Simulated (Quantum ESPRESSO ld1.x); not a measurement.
The copper ion Cu10+, configuration [Ar] 4s1 (not the ground configuration).

Calculated with ld1.x of Quantum ESPRESSO 7.5: Dirac Kohn-Sham, PBE, spin-unpolarised, spherical densities, point nucleus.

Energy parts (hartree):
total: -1612.791
kinetic: 1642.383
electron-nucleus: -3678.870
Hartree: 481.624
exchange-correlation: -57.928

Orbitals (lengths in bohr, moments of r in powers of bohr; <r^-3> diverges for s and p1/2; r(max) is where P^2 peaks):
1s1/2: occ. 2; eigenvalue (hartree) -336.082; <r^4> 0.00003445; r(max) 0.03411; small-component weight 1.09e-02
2s1/2: occ. 2; eigenvalue (hartree) -50.2426; <r^4> 0.007248; r(max) 0.1966; small-component weight 2.08e-03
2p1/2: occ. 2; eigenvalue (hartree) -45.3997; <r^4> 0.005209; r(max) 0.1565; small-component weight 2.06e-03
2p3/2: occ. 4; eigenvalue (hartree) -44.6464; <r^-3> 685.7; <r^4> 0.005490; r(max) 0.1592; small-component weight 2.03e-03
3s1/2: occ. 2; eigenvalue (hartree) -13.7845; <r^4> 0.3261; r(max) 0.5812; small-component weight 5.84e-04
3p1/2: occ. 2; eigenvalue (hartree) -12.2308; <r^4> 0.3447; r(max) 0.5706; small-component weight 5.52e-04
3p3/2: occ. 4; eigenvalue (hartree) -12.0990; <r^-3> 120.9; <r^4> 0.3575; r(max) 0.5766; small-component weight 5.45e-04
3d3/2: occ. 0; eigenvalue (hartree) -9.62484; <r^-3> 16.17; <r^4> 0.3422; r(max) 0.4974; small-component weight 4.72e-04
3d5/2: occ. 0; eigenvalue (hartree) -9.60231; <r^-3> 15.87; <r^4> 0.3455; r(max) 0.4989; small-component weight 4.70e-04
4s1/2: occ. 1; eigenvalue (hartree) -5.84510; <r^4> 6.158; r(max) 1.321; small-component weight 2.13e-04
4p1/2: occ. 0; eigenvalue (hartree) -5.30406; <r^4> 7.254; r(max) 1.366; small-component weight 1.99e-04
4p3/2: occ. 0; eigenvalue (hartree) -5.26844; <r^-3> 32.72; <r^4> 7.444; r(max) 1.376; small-component weight 1.97e-04
5s1/2: occ. 0; eigenvalue (hartree) -3.23212; <r^4> 53.86; r(max) 2.438; small-component weight 1.12e-04

The highest occupied level is 4s1/2 at -159.05 eV. The configuration is held as typed, so some empty levels lie below it. Summed over all electrons, <r^2> = 6.324 bohr^2, which gives a Langevin (diamagnetic) susceptibility term of -5.01 x 10^-6 cm^3/mol. The density falls to 0.001 e/bohr^3 at r = 2.39 bohr.

The run behind this took 1.1 s (wall time) on one thread (processor not recorded).
